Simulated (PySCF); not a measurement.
The geometry has D6h symmetry (within 0.05 Å) and had no frequency check at the DFT level, so a distortion to lower symmetry isn't ruled out.

Delta-SCF ions had no search for a lower state. Excitations are Tamm–Dancoff values on a coarser integration grid. The basis has no diffuse functions, so Rydberg states are missing or too high.

C12H12 with the pieces (SMILES) C12C3C4C1C1C4C4C5C3C2C5C14 (charge 0, multiplicity 1)

Level of theory: ωB97X-D3(BJ)/def2-SVP // PBE0-D3(BJ)/def2-SVP in PySCF 2.14.0.

The HOMO comes out as -9.02 eV and the dipole moment is 0.00 D. The LUMO comes out as 3.20 eV and the HOMO–LUMO gap comes out as 12.22 eV. The S1 excitation (TDA) comes out as 7.59 eV, the S1 oscillator strength is 0.000 and the T1 excitation (TDA) is 7.32 eV. The S1–T1 gap (TDA) comes out as 0.27 eV and the vertical ionisation energy (Delta-SCF) is 8.81 eV. The total energy comes out as -464.2552 Ha. The cost comes out as roughly 27 core-minutes.

Bond lengths (Å): C1–C2 1.548, C1–C6 1.548, C1–H7 1.099, C1–C13 1.555, C2–C3 1.548, C2–H8 1.099, C2–C14 1.555, C3–C4 1.548, C3–H9 1.099, C3–C15 1.555, C4–C5 1.548, C4–H10 1.099, C4–C16 1.555, C5–C6 1.548, C5–H11 1.099, C5–C17 1.555, C6–H12 1.099, C6–C18 1.555, C13–C14 1.548, C13–C18 1.548, C13–H19 1.099, C14–C15 1.548, C14–H20 1.099, C15–C16 1.548, C15–H21 1.099, C16–C17 1.548, C16–H22 1.099, C17–C18 1.548, C17–H23 1.099, C18–H24 1.099. Bond angles (°): C2–C1–C6 120.0, C2–C1–H7 115.2, C2–C1–C13 90.0, C6–C1–H7 115.2, C6–C1–C13 90.0, H7–C1–C13 121.5, C1–C2–C3 120.0, C1–C2–H8 115.2, C1–C2–C14 90.0, C3–C2–H8 115.2, C3–C2–C14 90.0, H8–C2–C14 121.5, C2–C3–C4 120.0, C2–C3–H9 115.2, C2–C3–C15 90.0, C4–C3–H9 115.2, C4–C3–C15 90.0, H9–C3–C15 121.5, C3–C4–C5 120.0, C3–C4–H10 115.2, C3–C4–C16 90.0, C5–C4–H10 115.2, C5–C4–C16 90.0, H10–C4–C16 121.5, C4–C5–C6 120.0, C4–C5–H11 115.2, C4–C5–C17 90.0, C6–C5–H11 115.2, C6–C5–C17 90.0, H11–C5–C17 121.5, C1–C6–C5 120.0, C1–C6–H12 115.2, C1–C6–C18 90.0, C5–C6–H12 115.2, C5–C6–C18 90.0, H12–C6–C18 121.5, C1–C13–C14 90.0, C1–C13–C18 90.0, C1–C13–H19 121.5, C14–C13–C18 120.0, C14–C13–H19 115.2, C18–C13–H19 115.2, C2–C14–C13 90.0, C2–C14–C15 90.0, C2–C14–H20 121.5, C13–C14–C15 120.0, C13–C14–H20 115.2, C15–C14–H20 115.2, C3–C15–C14 90.0, C3–C15–C16 90.0, C3–C15–H21 121.5, C14–C15–C16 120.0, C14–C15–H21 115.2, C16–C15–H21 115.2, C4–C16–C15 90.0, C4–C16–C17 90.0, C4–C16–H22 121.5, C15–C16–C17 120.0, C15–C16–H22 115.2, C17–C16–H22 115.2, C5–C17–C16 90.0, C5–C17–C18 90.0, C5–C17–H23 121.5, C16–C17–C18 120.0, C16–C17–H23 115.2, C18–C17–H23 115.2, C6–C18–C13 90.0, C6–C18–C17 90.0, C6–C18–H24 121.5, C13–C18–C17 120.0, C13–C18–H24 115.2, C17–C18–H24 115.2.
Charge 0, spin multiplicity 1.
